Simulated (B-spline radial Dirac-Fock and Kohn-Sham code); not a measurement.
## Ionisation of each subshell: Md²²⁺

System: the Md²²⁺ ion, [Xe] 4f14 5d10 6s1; nuclear rms radius 5.8921 fm (A = 258).

The run's input, task.json:

```json
{"items": [{
  "Z": 101,
  "q": 22,
  "cfg": [[1, 0, 2], [2, 0, 2], [2, 1, 6], [3, 0, 2], [3, 1, 6], [3, 2, 10], [4, 0, 2], [4, 1, 6], [4, 2, 10], [4, 3, 14], [5, 0, 2], [5, 1, 6], [5, 2, 10], [6, 0, 1]],
  "A": 258,
  "rrms": 5.8921,
  "do": ["binding"]
}]}
```

Command: `python xray_run.py task.json out`

Model: multi-electron Dirac-Fock with separately optimised hole states, Breit and Lamb-shift corrections added in first order. Program: a B-spline atomic structure program. Electron correlation is not included. Energies are counted from the vacuum level. Subshells whose hole state is unreliable or did not converge are left out.

All terms are in eV, carry their sign (relaxation lowers the binding energy) and add up to the binding energy; ⟨r⟩ is the mean radius of the orbital in the initial state.

| subshell | −ε (Koopmans) | relaxation | Breit | self-energy | vacuum polarisation | binding energy | ⟨r⟩ (bohr) |
| --- | --- | --- | --- | --- | --- | --- | --- |
| K (1s) | 147200.4 | -103.96 | -669.08 | -505.13 | 146.17 | 146068.4 | 0.012 |
| L1 (2s) | 29154.6 | -57.77 | -87.69 | -88.45 | 25.15 | 28945.9 | 0.049 |
| L2 (2p1/2) | 28203.9 | -64.34 | -145.43 | -12.38 | 4.20 | 27985.9 | 0.039 |
| L3 (2p3/2) | 22040.6 | -56.00 | -71.31 | -8.24 | -0.70 | 21904.4 | 0.050 |
| M1 (3s) | 8059.3 | -28.99 | -18.21 | -20.78 | 5.99 | 7997.3 | 0.127 |
| M2 (3p1/2) | 7623.1 | -30.75 | -30.40 | -3.47 | 1.11 | 7559.6 | 0.119 |
| M3 (3p3/2) | 6155.3 | -26.31 | -14.01 | -2.28 | -0.22 | 6112.5 | 0.139 |
| M4 (3d3/2) | 5484.3 | -30.32 | -12.99 | 1.20 | -0.25 | 5441.9 | 0.120 |
| M5 (3d5/2) | 5206.6 | -28.93 | -8.68 | 0.53 | -0.23 | 5169.2 | 0.126 |
| N1 (4s) | 2589.0 | -10.25 | -4.57 | -5.75 | 1.67 | 2570.1 | 0.274 |
| N2 (4p1/2) | 2385.1 | -10.31 | -7.68 | -0.85 | 0.30 | 2366.5 | 0.271 |
| N3 (4p3/2) | 1978.0 | -8.26 | -3.08 | -0.54 | -0.08 | 1966.0 | 0.308 |
| N4 (4d3/2) | 1658.7 | -8.73 | -2.51 | 0.38 | -0.08 | 1647.8 | 0.301 |
| N5 (4d5/2) | 1586.3 | -8.16 | -1.42 | 0.21 | -0.08 | 1576.8 | 0.312 |
| N6 (4f5/2) | 1165.4 | -9.33 | -0.39 | 0.36 | -0.06 | 1156.0 | 0.294 |
| N7 (4f7/2) | 1145.3 | -9.02 | 0.10 | 0.29 | -0.06 | 1136.6 | 0.299 |
| O2 (5p1/2) | 903.8 | -1.90 | -2.05 | -0.21 | 0.08 | 899.7 | 0.561 |
| O3 (5p3/2) | 790.2 | -1.39 | -0.78 | -0.13 | -0.03 | 787.9 | 0.627 |
| O4 (5d3/2) | 651.6 | -1.28 | -0.54 | 0.12 | -0.03 | 649.9 | 0.661 |
| O5 (5d5/2) | 633.1 | -1.14 | -0.27 | 0.07 | -0.02 | 631.7 | 0.681 |
| P1 (6s) | 487.2 | -0.30 | -0.46 | -0.58 | 0.17 | 486.0 | 0.990 |

For the deepest level, K (1s), the Breit terms make up -0.458 % of the binding energy, QED -0.246 % and orbital relaxation -0.071 %.

Spin-orbit splittings: 2p 6081.5 eV, 3p 1447.1 eV, 3d 272.7 eV, 4p 400.5 eV, 4d 70.93 eV, 4f 19.32 eV, 5p 111.8 eV, 5d 18.19 eV.

Going to the tabulated ground configuration of the next ion removes an electron from P1 (6s), computed at 486.0 eV. NIST lists 486 ± 4 eV as the ionisation energy of this species (theoretical), -0.04 eV from the computed value, within the stated uncertainty.
